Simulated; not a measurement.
Coupled-cluster diagnostics for Si6C⁻.

Geometry of the doublet (PBE-D4/def2-SVPD):

Cartesian coordinates in Å:
```
C -1.007 -0.359 0.615
Si 0.255 -0.240 -2.146
Si -0.323 1.445 0.701
Si -1.068 -1.671 -0.677
Si -0.214 -0.274 2.345
Si 1.210 1.663 -1.090
Si 1.146 -0.564 0.252
```

Correlated methods freeze 31 core orbitals. Another isomer (doublet) lies 0.02 eV lower at PBE0-D4/def2-TZVPD; other spin states weren't run for this one.

(1) Estimate the CCSD(T) correlation energy, the shares of MP2 and (T), T1 and the reference's ⟨S²⟩ for: charge -1, doublet, own geometry in def2-SVPD; and the rough time on 4 threads of Arm Neoverse V1 on a shared host.

## Answers

(1) 
```csv
state,basis,correlation (eV),MP2 share (%),(T) share (%),T1,⟨S²⟩ (pure),wall time
"charge -1, doublet, own geometry",def2-SVPD,-22.001,90.2,8.0,0.035,0.84 (0.75),80 s
```
Customary marks for T1 are 0.02 (closed shells), 0.045 (open shells) and about 0.05 (3d metals). T1 exceeds 0.02 in 1 of 1 rows and 0.045 in 0; the higher it lies, the less the single-reference result can be trusted.
